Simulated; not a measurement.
No V, configuration [Rn] 5f11 7s1 (not the ground configuration). Calculated with a radial shooting solver on a logarithmic mesh with Libxc functionals: Dirac Kohn-Sham, PBE, spin-unpolarised, spherical densities, point nucleus; open shells fill j = l - 1/2 first.

X-ray form factor f0, the Fourier transform of the density (f0(0) = 98):

sin(theta)/lambda (1/angstrom),f0 (electrons)
0.05,97.123
0.1,94.665
0.15,91.055
0.2,86.775
0.25,82.220
0.3,77.661
0.4,69.153
0.5,61.896
0.6,55.913
0.8,46.818
1,40.172
1.25,33.870
1.5,28.842
2,21.152

The run behind this took 0.24 s of wall time on one thread (processor not recorded).
